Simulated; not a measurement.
CH5ClMoN2, SMILES `[CH3][Mo](=[NH])(=[NH])[Cl]`, relaxed with RKS PBE0-D4/def2-TZVP from a PBE-D4/def2-SVP geometry. The force threshold is 0.005 eV/Å; the program also tests the step.

Charge 0, multiplicity 1. Mo: def2 effective core potential.

Start:

```xyz
10

C    -1.474   -0.387   -0.171
Mo    0.623   -0.155   -0.204
N     0.842    1.499   -0.689
N     1.082   -0.366    1.458
Cl    1.697   -1.637   -1.614
H    -1.988    0.335    0.493
H    -1.839   -0.243   -1.211
H    -1.693   -1.418    0.176
H     1.213    2.450   -0.569
H     1.537   -0.077    2.333
```

```csv
step,energy (eV),largest force (eV/Å),largest move (Å)
1,-18472.5390,0.792,0.000
2,-18472.5893,0.197,0.042
3,-18472.5920,0.028,0.011
4,-18472.5921,0.026,0.006
5,-18472.5921,0.007,0.002
6,-18472.5922,0.007,0.001
7,-18472.5922,0.001,0.003
```

End:

```xyz
10

C    -1.463   -0.384   -0.172
Mo    0.625   -0.154   -0.203
N     0.845    1.481   -0.683
N     1.080   -0.362    1.441
Cl    1.671   -1.628   -1.597
H    -1.962    0.321    0.493
H    -1.826   -0.234   -1.193
H    -1.678   -1.405    0.160
H     1.197    2.420   -0.549
H     1.512   -0.054    2.302
```

Hardware: 4 threads of an Intel Xeon 6975P-C on a shared host. Wall time 16 s, peak host memory 0.59 GiB.
